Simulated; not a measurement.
Minus the highest occupied eigenvalue as an estimate of the ionisation energy, Fr80+ to Fr86+. The LB94 potential has the -1/r tail that LDA and GGA lack but no energy functional. Method: scalar-relativistic Kohn-Sham, LB94 model potential, spin-polarised, spherical densities, finite nucleus; open shells are filled with parallel spins first (spin-orbit coupling, left out, can overturn this in heavy ions); Fermi nuclear charge, rms radius 5.6951 fm; computed with a radial shooting solver on a logarithmic mesh with Libxc functionals.

species,configuration,HOMO,-e(HOMO) (eV),<r> (bohr),"IE, NIST (eV)",kind
Fr80+,[He] 2s2 2p3,2p up,24414,0.0552,23570,theory
Fr81+,[He] 2s2 2p2,2p up,24833,0.0549,27060,theory
Fr82+,[He] 2s2 2p1,2p up,25249,0.0546,27590,theory
Fr83+,[He] 2s2,2s,28336,0.0600,28260,theory
Fr84+,[He] 2s1,2s up,28749,0.0597,28683.4,theory
Fr85+,[He],1s,114114,0.0147,113821.9,theory
Fr86+,1s1,1s up,115881,0.0146,115858,theory

Reference values: NIST Atomic Spectra Database (exp. = measured, semi-emp. = semi-empirical, theory = theoretical value adopted there). Open shells are spherical and high-spin; term and fine-structure splittings are not resolved. Spin-orbit splitting is averaged out at the scalar-relativistic level.

Cost: 7 timed runs behind this took 0.06 to 0.15 s of wall time each (median 0.1 s), on one thread (processor not recorded).
